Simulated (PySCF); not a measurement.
# Radial density of Po+ (polonium, charge +1)

UHF, [Xe] 4f14 5d10 6s2 6p3, high-spin 4S determinant. All numbers are calculated (PySCF 2.14, scalar relativity through the core potential, in def2-SVP with the def2 core potential (60 electrons)). This is the valence pseudo-density: the core potential removes the inner electrons and smooths the orbitals near the nucleus.

```
r (bohr)  4πr²ρ (e/bohr)  4πr²(ρα − ρβ)
 0.00960       2.136e-05         0.0000
  0.0161       5.640e-05         0.0000
  0.0272       0.0001323         0.0000
  0.0457       0.0002356         0.0000
  0.0768       0.0003539         0.0000
   0.129        0.001832         0.0001
   0.217         0.02538         0.0007
   0.366          0.7369         0.0159
   0.615           13.06         0.2485
    1.03           20.04        -0.0605
    1.74           5.711         1.0879
    2.93           1.575         1.1095
    4.92          0.1192         0.1113
    8.28       0.0002887         0.0003
```

Energies and moments cover only the electrons outside the core potential. Spin-orbit coupling, which splits the p, d and f shells strongly at this Z, is absent. Spin-orbit coupling is strong in this species (close to jj coupling), so the high-spin LS determinant is a model state, not a physical level.

Where is the radial spin density 4πr²(ρα − ρβ) most negative, and why is it negative at all?

Around r = 1.03 bohr, down to -0.0605 e/bohr: exchange with the open shell polarises the paired shells in an unrestricted calculation.

Time and hardware: the PySCF run behind this needed 0.12 s of wall time on one thread of Arm Neoverse N1. The host was shared with other jobs. Work shared with other runs, such as the integrals, isn't counted.
